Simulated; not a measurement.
Species: Es18+. Configuration: [Hg] 5f1 (the NIST ground configuration). All-electron calculation, scalar-relativistic Kohn-Sham, SCAN, spin-polarised, spherical densities, finite nucleus; open shells are filled with parallel spins first (spin-orbit coupling, left out, can overturn this in heavy ions); meta-GGA in the generalised Kohn-Sham scheme; Fermi nuclear charge, rms radius 5.85 fm (estimated from 0.836 A^(1/3) + 0.57 fm). Program: a radial shooting solver on a logarithmic mesh with Libxc functionals.

Unscreened Slater integrals over Kohn-Sham orbitals (eV). They are taken over the spin-up orbitals.

integral    value
F0(5f,5f)  29.716
F2(5f,5f)  15.517
F4(5f,5f)  10.509
F6(5f,5f)  7.8776
F0(5f,6s)  25.304
G3(5f,6s)  6.3260
F0(5f,5d)  31.722
F2(5f,5d)  16.392
F4(5f,5d)  11.073
G1(5f,5d)  20.310
G3(5f,5d)  12.895
G5(5f,5d)  9.3545
F0(5f,5p)  33.047
F2(5f,5p)  16.482
G2(5f,5p)  14.869
G4(5f,5p)  10.281
F0(6s,6s)  22.958
F0(6s,5d)  26.341
G2(6s,5d)  4.5696
F0(6s,5p)  26.990
G1(6s,5p)  2.8237
F0(5d,5d)  34.321
F2(5d,5d)  18.280
F4(5d,5d)  12.588
F0(5d,5p)  36.089
F2(5d,5p)  19.089
G1(5d,5p)  23.970
G3(5d,5p)  15.241
F0(5p,5p)  38.270
F2(5p,5p)  20.677

Derived for the open shells (J is the average intra-shell exchange parameter used in DFT+U). 5f: F4/F2 = 0.677, F6/F2 = 0.508, J = (286 F2 + 195 F4 + 250 F6)/6435 = 1.314 eV.

The calculation behind this took 0.4 s of wall time on one thread (processor not recorded).
